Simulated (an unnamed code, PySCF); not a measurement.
Torsional profile of oxalic acid, C₂H₂O₄, SMILES O=C(O)C(=O)O. Scanned: dihedral O1–C2–C4–O5; all other coordinates were relaxed at B3LYP-D3(BJ)/def2-SVP. Points at φ and −φ are mirror images.

Atom numbering (GFN2-xTB optimised geometry, Å):
```
8

O     -1.0107     0.8484    -1.1535
C     -0.7307     0.2481    -0.0078
O     -1.5016     0.1011     0.8968
C      0.7328    -0.2419     0.0106
O      1.0053    -0.8650     1.1459
O      1.5100    -0.0760    -0.8854
H     -1.9310     1.1610    -1.1720
H      1.9262    -1.1756     1.1654
```

RKS-M06-2X/6-31G* = PySCF with restricted M06-2X/6-31G*, spherical d // B3LYP-D3(BJ)/def2-SVP; CCSD(T)/cc-pVTZ = CCSD(T) on RHF/cc-pVTZ, frozen core // B3LYP-D3(BJ)/def2-SVP (unnamed code).

Energies relative to the lowest point of each profile, in kcal/mol:

```json
[
 {"φ / °": "-150", "RKS-M06-2X/6-31G*": "0.5"},
 {"φ / °": "-120", "RKS-M06-2X/6-31G*": "1.8"},
 {"φ / °": "-90", "RKS-M06-2X/6-31G*": "2.6"},
 {"φ / °": "-60", "RKS-M06-2X/6-31G*": "1.8"},
 {"φ / °": "-30", "RKS-M06-2X/6-31G*": "0.8"},
 {"φ / °": "0", "RKS-M06-2X/6-31G*": "0.5"},
 {"φ / °": "30", "RKS-M06-2X/6-31G*": "0.8"},
 {"φ / °": "60", "RKS-M06-2X/6-31G*": "1.8"},
 {"φ / °": "90", "RKS-M06-2X/6-31G*": "2.6"},
 {"φ / °": "120", "RKS-M06-2X/6-31G*": "1.8"},
 {"φ / °": "150", "RKS-M06-2X/6-31G*": "0.5"},
 {"φ / °": "180", "RKS-M06-2X/6-31G*": "0.0"}
]
```

### Question
What does CCSD(T)/cc-pVTZ give at the same points?

### Answer
-150: 0.2; -120: 0.8; -90: 1.1; -60: 0.9; -30: 0.7; 0: 0.7; 30: 0.7; 60: 0.9; 90: 1.1; 120: 0.8; 150: 0.2; 180: 0.0 (kcal/mol).
